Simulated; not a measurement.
Species: Am. Configuration: [Hg] 5f7.5 6p5.5 7s2 (fractional occupations, a model configuration). All-electron calculation, Dirac Kohn-Sham, PBEsol, spin-unpolarised, spherical densities, point nucleus; open shells fill j = l - 1/2 first. Program: a radial shooting solver on a logarithmic mesh with Libxc functionals.

Unscreened Slater integrals over Kohn-Sham orbitals (cm^-1). Large and small components are both included. Empty in this configuration: 6d3/2.

integral          value
F0(5f7/2,5f7/2)  141690
F2(5f7/2,5f7/2)   67299
F4(5f7/2,5f7/2)   43076
F6(5f7/2,5f7/2)   31336
F0(5f7/2,5f5/2)  145070
F2(5f7/2,5f5/2)   69198
F4(5f7/2,5f5/2)   44369
G2(5f7/2,5f5/2)   69105
G4(5f7/2,5f5/2)   44323
G6(5f7/2,5f5/2)   32271
F0(5f7/2,7s1/2)   61549
G3(5f7/2,7s1/2)  4593.5
F0(5f7/2,6p3/2)  118240
F2(5f7/2,6p3/2)   52350
G2(5f7/2,6p3/2)   36941
G4(5f7/2,6p3/2)   26538
F0(5f7/2,6d3/2)   74667
F2(5f7/2,6d3/2)   22694
G3(5f7/2,6d3/2)   11032
G5(5f7/2,6d3/2)  7938.7
F0(5f5/2,5f5/2)  148620
F2(5f5/2,5f5/2)   71278
F4(5f5/2,5f5/2)   45797
F0(5f5/2,7s1/2)   61889
G3(5f5/2,7s1/2)  4064.8
F0(5f5/2,6p3/2)  120190
F2(5f5/2,6p3/2)   52476
G2(5f5/2,6p3/2)   35897
G4(5f5/2,6p3/2)   25984
F0(5f5/2,6d3/2)   75285
F2(5f5/2,6d3/2)   22048
G1(5f5/2,6d3/2)   14997
G3(5f5/2,6d3/2)   10164
F0(7s1/2,7s1/2)   48851
F0(7s1/2,6p3/2)   60356
G1(7s1/2,6p3/2)  6893.4
F0(7s1/2,6d3/2)   52031
G2(7s1/2,6d3/2)   21662
F0(6p3/2,6p3/2)  107820
F2(6p3/2,6p3/2)   58566
F0(6p3/2,6d3/2)   72516
F2(6p3/2,6d3/2)   30711
G1(6p3/2,6d3/2)   32925
G3(6p3/2,6d3/2)   20138
F0(6d3/2,6d3/2)   57736
F2(6d3/2,6d3/2)   28175

The calculation behind this took 0.31 s of wall time on one thread (processor not recorded).
